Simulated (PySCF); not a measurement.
Isomers C5H12O2Si:

A. SMILES CC[SiH]1OCCCO1
B. SMILES CO[SiH](OC)C1CC1
C. SMILES O(C/C=C\CC)[SiH2]O

Spectrum 1. ¹H NMR (300 MHz, computed): δ 5.88 (m, 1H), 5.86 (m, 1H), 4.98 (s, 2H), 4.78 (d, 2H), 1.90 (m, 2H), 1.51 (br s, 1H), 1.00 (t, 3H). ¹³C{¹H} NMR (computed): δ 139.9 (CH), 137.9 (CH), 61.3 (CH2), 26.4 (CH2), 15.7 (CH3).

Spectrum 2. ¹H NMR (300 MHz, computed): δ 5.07 (m, 1H), 4.42 (m, 2H), 4.19 (m, 2H), 2.20 (m, 1H), 1.28 (m, 1H), 1.09 (t, 3H), 0.40 (m, 2H). ¹³C{¹H} NMR (computed): δ 67.3 (CH2), 36.7 (CH2), 10.4 (CH2), 7.0 (CH3).

Spectrum 3. ¹H NMR (300 MHz, computed): δ 4.94 (d, 1H), 3.84 (s, 6H), 0.45 (m, 2H), 0.40 (m, 2H), -0.48 (m, 1H). ¹³C{¹H} NMR (computed): δ 51.7 (CH3), 2.1 (CH2), -3.4 (CH).

One computed conformer, fast rotation and ring inversion assumed for equivalent nuclei, in vacuum, non-relativistic Hamiltonian. NMR shieldings at PBE0/pcSseg-1/GIAO; GFN2-xTB geometry; PySCF.

Chemical shifts δ = σref − σ; ¹H (σ = 31.72 ppm) and ¹³C (σ = 186.93 ppm) vs TMS, all at this level. Where no couplings were computed, multiplicities follow the n + 1 count of equivalent neighbours, and m marks all less simple cases (inequivalent or close neighbours, rings, F or P nearby). Shifts are as computed. Against solution values, carbons near 30 ppm lie about +3 ppm off and those near 130 ppm about +5 ppm. Of 1211 compounds with measured shifts, 218 miss one by over three times the rms of a fit or turn the order of signals round; such compounds aren't used in these exercises. OH and NH positions are gas-phase values without hydrogen bonding to other molecules.

Task: Which spectrum belongs to which compound?

Result: 1–C, 2–A, 3–B.

- Spectrum 1 (C): 5 ¹³C signals; δC 139.9 is an alkene CH; δC 137.9 is an alkene CH.
- Spectrum 2 (A): 4 ¹³C signals; δC 67.3 is an sp3 CH2 bonded to O; δC 36.7 is an sp3 CH2 in a ring.
- Spectrum 3 (B): 3 ¹³C signals; δC 51.7 is a methyl carbon bonded to O; δC 2.1 is a three-membered-ring carbon.

Timing: 3 timed runs behind this (PBE0/pcSseg-1 NMR shielding; inputs of 20 atoms) needed 51 s to 2.7 min of wall time each, on one thread of various Arm Neoverse and Intel Xeon processors. The hosts were shared with other jobs.
